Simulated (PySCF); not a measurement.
# Telling isomers of C5H9NOSi apart by NMR

How the numbers were obtained: GFN2-xTB geometry, PBE0/pcSseg-1 with gauge-including orbitals, in PySCF 2.14.0 with density-fitted response routines (rapidly exchanging positions averaged, one conformer, no solvent, relativity neglected).

Chemical shifts δ = σref − σ; 1H and 13C vs TMS, all at this level. Where no couplings were computed, multiplicities follow the n + 1 count of equivalent neighbours, and m marks all less simple cases (inequivalent or close neighbours, rings, F or P nearby). Acid and N–H amide carbonyl carbons lie up to 10 ppm further downfield in solution (hydrogen bonding). Shifts are as computed. Against solution values, carbons near 30 ppm lie about +3 ppm off and those near 130 ppm about +5 ppm. Of 1309 compounds with measured shifts, 239 miss one by over three times the rms of a fit or turn the order of signals round; such compounds aren't used in these exercises. OH and NH positions are gas-phase values without hydrogen bonding to other molecules.

(1) Tabulate the signals of `C=N[Si@H]1C[C@H](C=O)C1`, `CC(=O)[SiH2]N1C=CC1`, `N#C[C@@H]1COCC[SiH2]1`, `C#C[C@@H](C)NC(=O)[SiH3]`, `CO[SiH2]n1cccc1` and their relative energies.

(2) What is the quickest way to tell C=N[Si@H]1C[C@H](C=O)C1 from C#C[C@@H](C)NC(=O)[SiH3]?

(3) What is the quickest way to tell C=N[Si@H]1C[C@H](C=O)C1 from N#C[C@@H]1COCC[SiH2]1?

(4) What is the quickest way to tell C=N[Si@H]1C[C@H](C=O)C1 from CC(=O)[SiH2]N1C=CC1?

Results:

(1) 
```tsv
SMILES	carbon types	δC	δH	E rel. (kcal/mol)
C=N[Si@H]1C[C@H](C=O)C1	2×CH 3×CH2	210.3, 173.7, 44.5, 16.8	10.38 (d, 1H), 8.72 (m, 1H), 8.68 (m, 1H), 5.62 (m, 1H), 3.39 (m, 1H), 1.76 (m, 2H), 1.52 (m, 2H)	46.3
CC(=O)[SiH2]N1C=CC1	1×C 2×CH 1×CH2 1×CH3	243.7, 147.7, 116.4, 60.1, 40.1	6.49 (d, 1H), 5.63 (m, 1H), 5.23 (s, 2H), 4.64 (m, 2H), 2.42 (s, 3H)	60.9
N#C[C@@H]1COCC[SiH2]1	1×C 1×CH 3×CH2	123.0, 73.4, 71.3, 10.9, 10.4	4.67 (m, 1H), 4.55 (m, 1H), 4.43 (m, 1H), 4.34 (m, 1H), 3.47 (m, 1H), 3.47 (m, 1H), 1.98 (m, 1H), 1.11 (m, 1H), 0.56 (m, 1H)	33.8
C#C[C@@H](C)NC(=O)[SiH3]	2×C 2×CH 1×CH3	177.9, 89.9, 77.2, 34.2, 26.1	5.54 (m, 1H), 5.28 (br s, 1H), 4.00 (s, 3H), 1.69 (d, 1H), 1.35 (d, 3H)	66.0
CO[SiH2]n1cccc1	4×CH 1×CH3	124.0, 117.8, 53.3	6.74 (m, 2H), 6.66 (m, 2H), 5.32 (s, 2H), 4.00 (s, 3H)	0.0
```

Energies are electronic energies at PBE0/pcSseg-1 on these geometries, without zero-point or thermal terms, each for the one conformer computed, which needn't be the lowest.

(2) Count the carbon signals: 4 against 5. The first has an aldehyde carbonyl carbon (CH) at 210.3 ppm, the second a carbonyl carbon (C) at 177.9 ppm. In the proton spectra the most deshielded non-exchanging signals are 10.38 (d, 1H) and 5.54 (m, 1H).

(3) Count the carbon signals: 4 against 5. The first has an aldehyde carbonyl carbon (CH) at 210.3 ppm, the second a nitrile carbon (C) at 123.0 ppm. In the proton spectra the most deshielded non-exchanging signals are 10.38 (d, 1H) and 4.67 (m, 1H).

(4) Count the carbon signals: 4 against 5. The first has an aldehyde carbonyl carbon (CH) at 210.3 ppm, the second a carbonyl carbon (C) at 243.7 ppm. In the proton spectra the most deshielded non-exchanging signals are 10.38 (d, 1H) and 6.49 (d, 1H).

Timing: 5 timed runs behind this (PBE0/pcSseg-1 NMR shielding; inputs of 17 atoms) needed 54 to 64 s of wall time each (median 56 s), on one thread of AMD EPYC or Arm Neoverse N1. The hosts were shared with other jobs.
